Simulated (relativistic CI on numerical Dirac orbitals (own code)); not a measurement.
# Charge states of californium

These numbers are calculated, not measured: Dirac-Coulomb-Breit CI, separate exchange-only KLI orbitals for each configuration, model QED (radiative potential, 1s self-energy scaled to tabulated hydrogen-like ionisation energies), valence Slater integrals scaled by 0.9 (own radial code, finite nucleus).

Each species is treated in one configuration, given outside its closed core. Radial values are for the open shell of highest l, unscaled and averaged over j; ζ includes the Breit term. Labels give the leading LS character, summed over repeated terms.

```
  Ion  Configuration  Its lowest level  LS weight (%)    g_J  g√(J(J+1))   ζ (cm⁻¹)  ⟨r⟩ (bohr)  ⟨r²⟩ (bohr²)
Cf⁷⁶⁺            3d4              3P_0             62               0.00     880100      0.1193       0.01648
Cf⁷⁷⁺            3d3   J = 3/2 (mixed)             44  0.753        1.46     892100      0.1187        0.0163
Cf⁷⁸⁺            3d2              3F_2             69  0.765        1.87     904200      0.1181       0.01612
Cf⁷⁹⁺             3d            2D_3/2            100  0.775        1.50     916500      0.1174       0.01594
Cf⁸⁰⁺        3s2 3p6              1S_0            100               0.00                                     
Cf⁸¹⁺        3s2 3p5           2P°_3/2            100  1.308        2.53  7.617e+06      0.1282       0.01922
Cf⁸²⁺        3s2 3p4              3P_2             67  1.311        3.21  7.681e+06      0.1278       0.01908
Cf⁸³⁺        3s2 3p3   J = 3/2 (mixed)             49  1.314        2.54  7.744e+06      0.1273       0.01894
Cf⁸⁴⁺        3s2 3p2              3P_0             67               0.00  7.809e+06      0.1268       0.01879
Cf⁸⁵⁺         3s2 3p           2P°_1/2            100  0.628        0.54  7.873e+06      0.1263       0.01866
Cf⁸⁶⁺            3s2              1S_0            100               0.00                                     
Cf⁸⁷⁺             3s            2S_1/2            100  1.964        1.70                  0.124       0.01772
Cf⁸⁸⁺        2s2 2p6              1S_0            100               0.00                                     
Cf⁸⁹⁺        2s2 2p5           2P°_3/2            100  1.269        2.46  2.893e+07     0.04726      0.002775
Cf⁹⁰⁺        2s2 2p4              3P_2             67  1.271        3.11  2.924e+07     0.04702      0.002746
Cf⁹¹⁺        2s2 2p3   J = 3/2 (mixed)             50  1.273        2.46  2.956e+07     0.04679      0.002718
Cf⁹²⁺        2s2 2p2              3P_0             67               0.00  2.988e+07     0.04656       0.00269
Cf⁹³⁺         2s2 2p           2P°_1/2            100  0.566        0.49   3.02e+07     0.04634      0.002664
Cf⁹⁴⁺            2s2              1S_0            100               0.00                                     
Cf⁹⁵⁺             2s            2S_1/2            100  1.901        1.65                0.04923      0.002935
Cf⁹⁶⁺            1s2              1S_0            100               0.00
```

Timing: 21 timed runs behind this took 0.04 to 0.07 s of wall time each (median 0.05 s), on one thread (processor not recorded).
